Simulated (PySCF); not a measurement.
Orbital energies and ionisation energy

Species: Sn(NCO)H3, CH3NOSn.
Structure used (PBE0-D3(BJ)/def2-SVP), in Å, numbered top down from 1:
```xyz
7
CH3NOSn angstrom
Sn    -0.0041   -0.0020   -1.1760
N     -0.0085    0.0199    0.8434
C      0.0056    0.0060    2.0389
O      0.0175   -0.0047    3.2120
H      1.6380   -0.0026   -1.6386
H     -0.8273    1.4135   -1.6538
H     -0.8212   -1.4302   -1.6261
```

Level: wB97X-D/def2-SVPD (PySCF). Frontier orbitals with their largest atomic shares (Löwdin; up to four atoms above 4 %):

```csv
orbital,ε (eV),main atoms
HOMO−3,-11.98,"Sn1 38 %, H7 30 %, H6 11 %, H5 6 %"
HOMO−2,-11.98,"Sn1 38 %, H5 25 %, H6 21 %, N2 6 %"
HOMO−1,-10.07,?
HOMO,-10.07,?
LUMO,1.05,"Sn1 54 %, H5 12 %, H7 12 %, H6 12 %"
LUMO+1,1.08,"Sn1 55 %, H7 11 %, H6 11 %, H5 11 %"
LUMO+2,2.01,"Sn1 54 %, H6 12 %, H7 10 %, H5 9 %"
```

Task: What vertical ionisation energy does ΔSCF give, and how far is −ε(HOMO) from it?

Result: ΔSCF: 10.51 eV (1014 kJ/mol; threshold wavelength 118 nm); ⟨S²⟩ of the doublet left behind is 0.772, against 0.75 for a pure doublet. −ε(HOMO) is 10.07 eV, 0.44 eV below it. For the exact functional −ε(HOMO) would equal the first vertical ionisation energy; wB97X-D (range-separated hybrid) falls short of its own ΔSCF value by 4 %.

Task: On which atoms does the HOMO lie?

Result: HOMO: N2 41 %, O4 30 %, C3 15 %, Sn1 6 %; HOMO−1: N2 41 %, O4 30 %, C3 15 %, Sn1 6 %. These 2 orbitals lie within 0.02 eV of one another; within a degenerate set any mixture serves as well, and the shares of a single orbital can change with the mixture. The HOMO−2 lies 1.91 eV lower.

Task: What total energies stand behind the ΔSCF value?

Result: E(N) = -384.06825 Eh and E(N − 1) = -383.68194 Eh at the same geometry, 0.38631 Eh apart.

Task: Shift the occupied levels rigidly so that −ε(HOMO) equals the ΔSCF value. What binding energies result?

Result: The shift is +0.44 eV: HOMO 10.51, HOMO−1 10.51, HOMO−2 12.42, HOMO−3 12.42 eV. A rigid shift is only a rough guide to the deeper ionisations.

Task: With α = 60.5 au, estimate the like-pair dispersion coefficient by London's formula C6 = (3/4)α²I.

Result: I = 0.3863 Eh, so C6 ≈ 1060 au, a rough estimate.

Geometry: PBE0-D3(BJ)/def2-SVP; no solvent, vibrations or thermal averaging. Atoms past krypton carry effective core potentials; spin–orbit coupling is left out.

The pairwise dispersion term of wB97X-D wasn't added to the energies; at a given geometry it leaves orbitals and properties as they are.

Time and hardware: the TDDFT wB97X-D/def2-SVPD run behind this (7 atoms in its input) took 18 s of wall time on one thread (processor not recorded).
